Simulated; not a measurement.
Results of a calculation; reference values are marked as such.
Q: Isoelectronic series with 38 electrons, all held in the configuration [Kr] 5s2, which need not be the ground one along the series. Level of theory: Dirac Kohn-Sham, BLYP, spin-unpolarised, spherical densities, finite nucleus; Fermi nuclear charge, rms radius of each element as measured or else 0.836 A^(1/3) + 0.57 fm (a radial shooting solver on a logarithmic mesh with Libxc functionals). Total energies (hartree) and mean radii <r> (bohr):

ion    E (hartree)   5s1/2   4p3/2
Sr     -3180.24908   4.309   1.582
Xe16+  -7345.77004   1.237  0.6981
Sm24+  -10159.1194  0.9491  0.5542
Yb32+  -13498.0056  0.7696  0.4598
Pt40+  -17404.1378  0.6451  0.3927
Rn48+  -21933.3806  0.5526  0.3423
Pu56+  -27163.1015  0.4805  0.3029
No64+  -33204.5240  0.4221  0.2712
Ds72+  -40216.2755  0.3733  0.2451

Estimate the row of Pd8+.

A: E (hartree) -5026.92871; 5s1/2 1.805; 4p3/2 0.9515.

Run times: 10 timed runs behind this took 0.07 to 0.09 s of wall time each (median 0.07 s), on one thread (processor not recorded).
